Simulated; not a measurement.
Species: Ac+. Configuration: [Rn] 6d1 7s1 (not the ground configuration).

All-electron calculation, scalar-relativistic Kohn-Sham, PBE, spin-polarised, spherical densities, finite nucleus; open shells are filled with parallel spins first (spin-orbit coupling, left out, can overturn this in heavy ions); Fermi nuclear charge, rms radius 5.6697 fm. Program: a radial shooting solver on a logarithmic mesh with Libxc functionals.

Energy parts (eV):
| part | energy |
|---|---|
| total | -699094.89 |
| kinetic | 810635.09 |
| electron-nucleus | -1759302.66 |
| Hartree | 261668.36 |
| exchange-correlation | -12095.68 |

Orbitals (lengths in bohr, moments of r in powers of bohr):
| orbital | occ. | eigenvalue (eV) | <r^2> |
|---|---|---|---|
| 1s up | 1 | -106995.4 | 0.0002873 |
| 1s down | 1 | -106995.4 | 0.0002873 |
| 2s up | 1 | -19759.39 | 0.004311 |
| 2s down | 1 | -19759.38 | 0.004311 |
| 2p up | 3 | -16604.45 | 0.003791 |
| 2p down | 3 | -16604.44 | 0.003791 |
| 3s up | 1 | -4932.024 | 0.02761 |
| 3s down | 1 | -4932.015 | 0.02761 |
| 3p up | 3 | -4047.927 | 0.02926 |
| 3p down | 3 | -4047.918 | 0.02926 |
| 3d up | 5 | -3238.972 | 0.02431 |
| 3d down | 5 | -3238.959 | 0.02431 |
| 4s up | 1 | -1229.761 | 0.1287 |
| 4s down | 1 | -1229.744 | 0.1287 |
| 4p up | 3 | -940.4240 | 0.1492 |
| 4p down | 3 | -940.4078 | 0.1492 |
| 4d up | 5 | -635.0764 | 0.1639 |
| 4d down | 5 | -635.0574 | 0.1639 |
| 4f up | 7 | -306.5781 | 0.1688 |
| 4f down | 7 | -306.5577 | 0.1688 |
| 5s up | 1 | -268.2391 | 0.5702 |
| 5s down | 1 | -268.1873 | 0.5702 |
| 5p up | 3 | -180.9364 | 0.7265 |
| 5p down | 3 | -180.8836 | 0.7265 |
| 5d up | 5 | -85.9199 | 1.049 |
| 5d down | 5 | -85.8592 | 1.049 |
| 6s up | 1 | -46.3624 | 2.872 |
| 6s down | 1 | -46.1142 | 2.844 |
| 6p up | 3 | -26.0547 | 4.402 |
| 6p down | 3 | -25.5496 | 4.308 |
| 6d up | 1 | -7.8723 | 11.70 |
| 6d down | 0 | -6.8051 | 11.15 |
| 7s up | 1 | -9.1117 | 17.54 |
| 7s down | 0 | -7.8704 | 17.16 |

The highest occupied level is 6d up at -7.872 eV. The spin density at the nucleus is 130.5 e/bohr^3 (1s 0.4, 2s -0.1, 3s 0.0, 4s 0.2, 5s -0.1, 6s -9.6, 7s 139.7).

Timing: the run behind this took 0.35 s on one thread (processor not recorded).
